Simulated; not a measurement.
Species: SiN₂H₆, charge 0, singlet. SiN2H6 (SMILES [SiH2](N)N).
B3LYP-D3(BJ)/def2-TZVP minimum from the program:
```
Si
N 1 1.7148
H 2 1.0067 1 121.02
H 2 1.0073 3 112.22 1 -156.09
N 1 1.7148 2 108.66 3 149.11
H 5 1.0067 1 121.02 2 149.11
H 5 1.0073 6 112.22 1 -156.09
H 1 1.4870 2 103.40 3 24.13
H 1 1.4870 8 107.95 2 124.61
```
Charge 0, spin multiplicity 1.

Total energies in hartree. Open shells are spin-unrestricted; no spin-orbit coupling. Correlated methods leave the cores frozen. No relativity. For partners of very few electrons the exact lower level stands in for a higher one.

| species | HF/cc-pV(T+d)Z | CCSD(T)/cc-pV(T+d)Z | HF/cc-pV(Q+d)Z | CCSD(T)/cc-pV(Q+d)Z | CCSD(T)/cc-pV(D+d)Z | CCSDT(Q)/cc-pV(D+d)Z |
|---|---|---|---|---|---|---|
| 1: SiN2H6 (SMILES N[SiH2]N) | -401.45021 | -402.06553 | -401.46386 | -402.11616 | -401.88806 | -401.88984 |
| 2: Si (triplet) | -288.85649 | -288.93344 | -288.85845 | -288.93781 | -288.91643 | -288.91690 |
| 3: N (quartet) | -54.40069 | -54.51471 | -54.40372 | -54.52482 | -54.47850 | -54.47866 |
| 4: H (doublet) | -0.49981 | -0.49981 | -0.49995 | -0.49995 | -0.49928 | -0.49928 |

**Question.** Work out the atomisation energy (electronic, to ground-state atoms) in kcal/mol: take Hartree-Fock from cc-pV(Q+d)Z, extrapolate the CCSD(T) correlation energy as X^-3 (X = 3, 4), and add CCSDT(Q) - CCSD(T) in cc-pV(D+d)Z. 1 hartree = 627.51 kcal/mol.

**Answer.** 
Species 1: correlation (64·(-0.65230) - 27·(-0.61532))/37 = -0.67929; step -0.00178; E1 = -401.46386 + (-0.67929) + (-0.00178) = -402.14493
Species 2: correlation (64·(-0.07936) - 27·(-0.07695))/37 = -0.08112; step -0.00047; E2 = -288.85845 + (-0.08112) + (-0.00047) = -288.94004
Species 3: correlation (64·(-0.12110) - 27·(-0.11402))/37 = -0.12627; step -0.00016; E3 = -54.40372 + (-0.12627) + (-0.00016) = -54.53015
Species 4: correlation (64·(0.00000) - 27·(0.00000))/37 = 0.00000; step +0.00000; E4 = -0.49995 + (0.00000) + (+0.00000) = -0.49995
-1·E1 +1·E2 +2·E3 +6·E4 = 1.14489 hartree = 718.4 kcal/mol.
